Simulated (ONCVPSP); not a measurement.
# PBE ONCV dataset for Cm (Z = 96), scalar-relativistic all-electron reference.

- Element: curium (Cm)
- Generator: ONCVPSP 4.0.1
- Type: optimised norm-conserving Vanderbilt (ONCV)
- Functional: PBE
- Relativity: scalar-relativistic
- Frozen core: [Xe] 4f14 5d10
- Valence charge: 18
- Reference configuration: 5f7 6s2 6p6 6d1 7s1.5 7p0.5
- Partial waves: 6s+7s: rc 2.40 bohr, ncon 3, nbas 6, qcut 4.3 1/bohr, 2 projectors; 6p+7p: rc 2.80 bohr, ncon 3, nbas 6, qcut 5.5 1/bohr, 2 projectors; 6d: rc 3.55 bohr, ncon 4, nbas 8, qcut 5.1 1/bohr, 2 projectors, debl 2.9 Ha; 5f: rc 1.25 bohr, ncon 5, nbas 10, qcut 15.2 1/bohr, 1 projector
- Local potential: polynomial inside 1.00 bohr (lpopt 1, dvloc0 0 Ha)
- Core correction: Teter function fitted to the true core (icmod 2), fcfact 0.6

All-electron outer shells of the reference configuration (PBE, scalar-relativistic, ld1.x):

```tsv
shell	level (eV)	outermost node (bohr)	outermost maximum (bohr)
5p	-248.30	0.38	0.65
5d	-121.85	0.40	0.73
6s	-56.87	0.72	1.23
6p	-26.76	0.82	1.49
5f	-7.60	0.40	0.91
7s	-5.03	1.60	3.23
6d	-2.62	0.98	2.22
7p	-1.48	2.05	4.70
```

Q: Estimate the cutoffs (Ha) at which the residual kinetic energy of the hardest occupied pseudo-wave falls to 1 and 0.1 mHa per electron.

A: 75 Ha and 87 Ha.

Q: Does the potential have ghost states?

A: Ghosts flagged at negative energy: s at -160.1 eV, p at -39.9 eV; GHOST(+) flagged for d at 91.2 eV. A true bound ghost makes a file unfit for plane-wave use.

Q: Which valence shell sets the plane-wave cutoff?

A: 5f: 75 Ha for 1 mHa per electron, against 6 Ha for 7s.

Q: Tests: 5f7 6s2 6p6 6d1 7s2 7p0; 5f7 6s2 6p6 6d1 7s1 7p0; 5f7 6s2 6p6 6d1 7s0 7p0; 5f7 6s2 6p5 6d1 7s2 7p0. Which has the largest error in its energy relative to the reference configuration, and how large is it?

A: 5f7 6s2 6p5 6d1 7s2 7p0, with -91 meV (all-electron minus pseudo) on +28.85 eV.

The ONCVPSP run behind this took 11 s on one thread (processor not recorded).
